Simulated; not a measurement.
Reaction (formal exchange of groups at a Ge–C bond): `F[CH2][GeH]([F])[SiH3]` + `[AlH2][CH2]Cl` → `[F][GeH]([AlH2])[SiH3]` + `FCCCl`

Program: an electronic-structure code. Geometries: PBE0-D4/def2-TZVP. ΔE: electronic, gas phase. CCSD(T)/CBS adds triple-zeta CCSD(T) − MP2 to the extrapolated MP2 energy (def2 sets, frozen cores). This one scheme is used for every species. For Ge outer-core shells are correlated without core-valence functions, which leaves a few kJ/mol of doubt a bond. Scalar relativity is left out up to krypton. One conformer a species, not always the lowest.

```
                 species  HF/def2-TZVPP energy (Eh)
`F[CH2][GeH]([F])[SiH3]`                -2604.67874
         `[AlH2][CH2]Cl`                 -741.62925
`[F][GeH]([AlH2])[SiH3]`                -2709.23811
                 `FCCCl`                 -637.08598
```

Question: Work out ΔE.

Answer: ΔE = (-2709.23811) + (-637.08598) − (-2604.67874) − (-741.62925) = -0.01610 Eh = -42.3 kJ/mol. CCSD(T)/CBS gives -37.0 kJ/mol.

Largest T1 diagnostic among the species: 0.013.

In def2-TZVPP, CCSD(T) changes the Hartree–Fock value by +5.4 kJ/mol (the triples alone add +0.5 kJ/mol) and MP2 changes it by +9.6 kJ/mol.

Wall times of runs on species here (7 to 11 atoms): PBE0-D4/def2-TZVPP single point (4 runs), 2.1 to 6 s each on 2 to 4 threads; PBE0-D4/def2-TZVP vibrational analysis, 61 s on 2 threads. They ran on AMD EPYC 7R13 or Arm Neoverse V1. The hosts were shared, so the times are rough. The program was a development build.
